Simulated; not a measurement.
As21+, 12 electrons, occupied as [Ne] 3s2.

Calculated with a radial shooting solver on a logarithmic mesh with Libxc functionals: scalar-relativistic Kohn-Sham, exchange-only LDA, spin-polarised, spherical densities, finite nucleus; Fermi nuclear charge, rms radius 4.0968 fm.

Energy parts (hartree):
total: -1992.34751
kinetic: 2036.42117
electron-nucleus: -4342.22265
Hartree: 365.16433
exchange: -51.71035

Orbitals (lengths in bohr, moments of r in powers of bohr; <r^-3> diverges for s and p1/2):
1s: occ. 2; eigenvalue (hartree) -463.2430
2s: occ. 2; eigenvalue (hartree) -86.33504
2p: occ. 6; eigenvalue (hartree) -79.98738; <r^-3> 1139
3s: occ. 2; eigenvalue (hartree) -32.66976
3p: occ. 0; eigenvalue (hartree) -30.67749; <r^-3> 262.7
3d: occ. 0; eigenvalue (hartree) -27.94889; <r^-3> 37.95
4s: occ. 0; eigenvalue (hartree) -16.93268
4f: occ. 0; eigenvalue (hartree) -14.53359; <r^-3> 4.317

The highest occupied level is 3s at -888.99 eV. The density falls to 0.001 e/bohr^3 at r = 1.19 bohr. The electron density at the nucleus is 3.616e+04 e/bohr^3 (large components only).

Timing: the calculation behind this took 3 s of wall time on one thread (processor not recorded).
